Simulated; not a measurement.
`C=C[SiH](F)Br` + H–F → `C=C[SiH](F)F` + HBr at 700 K and 1 bar (ligand exchange at the Si–Br bond).

Gas-phase electronic energies from the program, PBE0-D4/def2-TZVP geometries. CCSD(T)/CBS adds triple-zeta CCSD(T) − MP2 to the extrapolated MP2 energy (def2 sets, frozen cores). This one scheme is used for every species. For Br outer-core shells are correlated without core-valence functions, which leaves a few kJ/mol of doubt a bond. Scalar relativity is left out up to krypton. Each species was taken in one conformer, which may not be the lowest.

```json
{"species": "`C=C[SiH](F)Br`", "CCSD(T)/CBS energy (Eh)": "-3040.80170", "H − E (kJ/mol)": "217.5", "S (J/(mol·K))": "457.1"}
{"species": "H–F", "CCSD(T)/CBS energy (Eh)": "-100.39570", "H − E (kJ/mol)": "45.2", "S (J/(mol·K))": "198.5"}
{"species": "`C=C[SiH](F)F`", "CCSD(T)/CBS energy (Eh)": "-567.29655", "H − E (kJ/mol)": "219.3", "S (J/(mol·K))": "428.7"}
{"species": "HBr", "CCSD(T)/CBS energy (Eh)": "-2573.91920", "H − E (kJ/mol)": "36.5", "S (J/(mol·K))": "223.7"}
```

H − E and S are ideal-gas, rigid-rotor, harmonic terms from PBE0-D4/def2-TZVP, for one conformer and one mirror image of each species. 1 Eh = 2625.50 kJ/mol, R = 8.31446 J/(mol·K).

Problem. By hand: ΔE, ΔH, ΔS and ΔG.

Solution. ΔE = (-567.29655) + (-2573.91920) − (-3040.80170) − (-100.39570) = -0.01835 Eh = -48.2 kJ/mol. Δ(H − E) = 219.3 + 36.5 − 217.5 − 45.2 = -6.9, so ΔH = -55.1 kJ/mol. ΔS = 428.7 + 223.7 − 457.1 − 198.5 = -3.2 J/(mol·K). ΔG = -55.1 − 700 × (-3.2)/1000 = -52.9 kJ/mol.

Problem. By hand: the equilibrium constant, and the temperature at which ΔG would vanish if ΔH and ΔS stayed fixed.

Solution. log₁₀ K = −ΔG/(RT ln 10) = 3.9. ΔG = 0 at ΔH/ΔS = 17219 K, far beyond where these terms or the molecules hold.

The number of gas molecules stays the same, so ΔS is small and ΔH decides. A doubt of 5 kJ/mol in ΔE shifts log₁₀ K by 0.4 here. Other conformers and mirror images would add mixing entropy, several J/(mol·K) or more a flexible species. These are equilibria of isolated gas molecules and say nothing of rates. Largest T1 diagnostic: 0.012 (customary marks: 0.02 for closed shells, 0.045 for open ones).

Wall times of runs on species here (2 to 9 atoms): PBE0-D4/def2-TZVP relaxation (4 runs), 0.76 to 66 s each on 2 threads, plus one NVIDIA H100 GPU for one of the runs; PBE0-D4/def2-TZVP vibrational analysis (4 runs), 1.2 s to 3.5 min each on 2 threads, plus one NVIDIA H100 GPU for one of the runs. The processor was AMD EPYC 7R13 (where recorded). Some hosts and some GPUs were shared, and the program was a development build.
